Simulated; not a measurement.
## Abstraction of F: SiH2(SiH3)F + C3H8B → SiH3(SiH2) + C3H8BF

Species: SiH2(SiH3)F, singlet; C3H8B `C[B]CC`, doublet; SiH3(SiH2), doublet; C3H8BF `CCB(C)F`, singlet. A radical takes F: the energy is the difference in strength between the Si–F bond broken and the B–F bond made.

Shapes, held fixed at every level: PBE0-D4/def2-TZVP. Flexible molecules stand in one conformer, not always the lowest. Programs: an electronic-structure code. The zero-point and thermal change to 298 K, harmonic and unscaled (PBE0-D4/def2-TZVP), is +2.1 kJ/mol.

```
               level                   kind  ΔH(298 K) (kJ/mol)  less CCSD(T)/CBS estimate core time (sum over the molecules)
        MP2/def2-SVP    perturbation theory              -138.1                      -38.5                                  –
   PBE-D4/def2-TZVPP                    GGA              -109.5                       -9.9                               29 s
r2SCAN-D4/def2-TZVPP               meta-GGA              -103.3                       -3.7                               54 s
 BHLYP-D4/def2-TZVPP          global hybrid              -100.4                       -0.8                               39 s
  PBE0-D4/def2-TZVPP          global hybrid              -108.5                       -8.9                               34 s
   B2PLYP/def2-TZVPP          double hybrid              -102.6                       -3.0                               61 s
CCSD(T)/CBS estimate  coupled cluster or CI               -99.6                        0.0                             11 min
```

The highest level, CCSD(T)/CBS estimate, gives ΔH(298 K) = -99.6 kJ/mol; the levels span -138.1 to -99.6. The column of differences is taken from that level and isn't an error. No measured value is set beside it here. Open shells run unrestricted. The CBS estimate extrapolates MP2 from def2-TZVPP and def2-QZVPP and adds CCSD(T) − MP2 in the triple-zeta set, cores frozen. Core time is wall time times threads, on shared x86 and Arm servers, and rough.

Timing: 28 of the runs behind this (inputs of 7 to 13 atoms) needed 1.1 s to 4.9 min of wall time each (median 4.3 s), on 2 to 4 threads of Intel Xeon at 2.6 GHz (where recorded). Among them: PBE-D4/def2-TZVPP single point (4 runs), 1.4 to 5 s each; PBE0-D4/def2-TZVPP single point (4 runs), 1.9 to 6.5 s each; BHLYP-D4/def2-TZVPP single point (4 runs), 1.4 to 9 s each; PBE0-D4/def2-TZVP vibrational analysis (4 runs), 40 s to 4.9 min each. Each time covers all that its run computed. Some hosts were shared with other jobs. The program was a development build.
